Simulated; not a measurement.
input.yaml

```yaml
crystal:
  periodic: [false, false, false]
  atoms:
    - { symbol: In, position_ang: [0.0, 0.0, 0.0] }
    - { symbol: Cl, position_ang: [0.0, 0.0, 2.69] }
    - { symbol: O, position_ang: [1.7233, 0.0, -0.995] }
    - { symbol: H, position_ang: [2.0232, -0.9519, -1.1499] }
    - { symbol: Cl, position_ang: [-2.113, 0.0, -1.22] }
    - { symbol: Cl, position_ang: [0.0, 0.0, 5.03] }
magnetization:
  spin_polarized: true
  initial_magnetization: 1
basis:
  gaussian: { orbitals: def2-SVP }
hamiltonian:
  xc: lda
relax:
  f_tol: 0.15
  max_steps: 25
  restrain:
    - { distance: [1, 5], at: 2.04, k: 30.0 }
    - { distance: [0, 1], at: 3.64, k: 30.0 }
```

Launched with:

```bash
$ dft run input.yaml --threads 4 --pin off --max-ram 5120MiB --backend cpu --events-out ev --progress --plain --runs-dir out
```

Hardware: 4 threads of Arm Neoverse V1, with other jobs on the host.

Problem. Roughly how long does this run take, and how much memory?

Solution. 11 s, with a peak of 0.18 GiB, for 9 ionic steps.
